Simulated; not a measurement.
Species: Mt. Configuration: [Rn] 5f14 6d7 7s2 (a chosen configuration; the ground configuration is not known). Method: scalar-relativistic Kohn-Sham, SCAN, spin-polarised, spherical densities, finite nucleus; open shells are filled with parallel spins first (spin-orbit coupling, left out, can overturn this in heavy ions); meta-GGA in the generalised Kohn-Sham scheme; Fermi nuclear charge, rms radius 6.02 fm (estimated from 0.836 A^(1/3) + 0.57 fm); computed with a radial shooting solver on a logarithmic mesh with Libxc functionals.

Local quantities along the radius. ELF = 1/(1 + alpha^2) is the electron localisation function; alpha = (tau - tau_W)/tau_unif compares the Pauli kinetic energy density with that of the uniform gas (summed over spins); -r V(r) is the screened charge that the Kohn-Sham potential of spin up presents (atomic units); 4 pi r^2 rho is in e/bohr. tau is taken from the large components.

| r (bohr) | ELF | alpha | -r V(r) | 4 pi r^2 rho |
|---|---|---|---|---|
| 0.001178 | 1.000 | 0.02098 | 108.0 | 67.75 |
| 0.001609 | 0.999 | 0.02828 | 107.7 | 90.22 |
| 0.002198 | 0.998 | 0.04058 | 107.2 | 115.7 |
| 0.003003 | 0.996 | 0.06317 | 106.5 | 141.1 |
| 0.004135 | 0.988 | 0.1106 | 105.5 | 161.6 |
| 0.005649 | 0.955 | 0.2160 | 104.4 | 169.6 |
| 0.007718 | 0.820 | 0.4691 | 102.9 | 162.6 |
| 0.01054 | 0.504 | 0.9929 | 100.7 | 147.6 |
| 0.0144 | 0.334 | 1.412 | 98.23 | 144.9 |
| 0.01968 | 0.487 | 1.026 | 94.91 | 172.9 |
| 0.02688 | 0.723 | 0.6195 | 91.13 | 215.8 |
| 0.03673 | 0.712 | 0.6361 | 86.29 | 221.9 |
| 0.05018 | 0.418 | 1.181 | 80.46 | 186.1 |
| 0.06855 | 0.425 | 1.163 | 73.12 | 190.3 |
| 0.09365 | 0.691 | 0.6693 | 65.75 | 225.0 |
| 0.1279 | 0.497 | 1.006 | 56.74 | 179.7 |
| 0.1762 | 0.404 | 1.214 | 47.37 | 154.7 |
| 0.2407 | 0.706 | 0.6459 | 38.67 | 169.7 |
| 0.3288 | 0.425 | 1.163 | 30.31 | 96.68 |
| 0.4492 | 0.430 | 1.151 | 21.78 | 68.10 |
| 0.6137 | 0.641 | 0.7486 | 15.41 | 63.69 |
| 0.8384 | 0.461 | 1.082 | 9.786 | 36.43 |
| 1.145 | 0.495 | 1.010 | 5.988 | 19.89 |
| 1.565 | 0.492 | 1.016 | 3.523 | 10.22 |
| 2.138 | 0.445 | 1.118 | 2.046 | 4.825 |
| 2.921 | 0.422 | 1.170 | 1.438 | 1.975 |
| 3.99 | 0.236 | 1.798 | 0.5235 | 0.5217 |
| 5.451 | 0.035 | 5.288 | 0.3265 | 0.06764 |
| 7.447 | 0.001 | 32.67 | 0.1359 | 0.003574 |

On this mesh the ELF has minima near r = 0.014, 0.059, 0.15, 0.38, 0.98 bohr, which separate the shells, and maxima near 0.032 (0.75), 0.094 (0.69), 0.24 (0.71), 0.61 (0.64), 1.3 (0.52).

Timing: the run behind this took 0.35 s (wall time) on one thread of Arm Neoverse V2. The host was shared with other jobs.
